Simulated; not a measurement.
Mulliken charges of C2H3AlFNO (`[CH3][Al]([F])[N]=C=O`) from ωB97M-V/def2-TZVPP (PBE0-D4/def2-TZVP geometry).

```csv
atom,x (Å),y (Å),z (Å),charge (e)
C1,-0.271,-1.461,0.848,-0.505
Al2,0.719,-0.188,-0.204,0.705
F3,2.261,-0.483,-0.697,-0.338
N4,0.036,1.359,-0.700,-0.340
C5,-0.390,2.417,-1.057,0.353
O6,-0.813,3.447,-1.401,-0.242
H7,-0.571,-1.021,1.804,0.120
H8,-1.191,-1.754,0.335,0.121
H9,0.308,-2.363,1.054,0.125
```

Task: By hand: the dipole of these point charges (1 e Å = 4.8032 D).

Result: Σ q r = (-0.248, -0.305, 0.256) e Å, of length 0.469 e Å = 2.25 D.

Task: How does the dipole of the full density compare? (Estimate.)

Result: Computed: (-0.175, -0.433, 0.291) e Å, 2.64 D; the point charges give 0.85 times that, at 14° from its direction.

Point charges leave out the atoms' own dipoles, such as those of lone pairs, and Mulliken's split depends on the basis, so the close match here is no proof of good charges.

Wall-clock times of runs on this molecule (9 atoms): PBE0-D4/def2-TZVPP single point, 1.5 s; PBE0-D4/def2-TZVP vibrational analysis, 68 s. They ran on 4 threads of Intel Xeon Platinum 8581C. The hosts were shared, so the times are rough. The program was a development build.
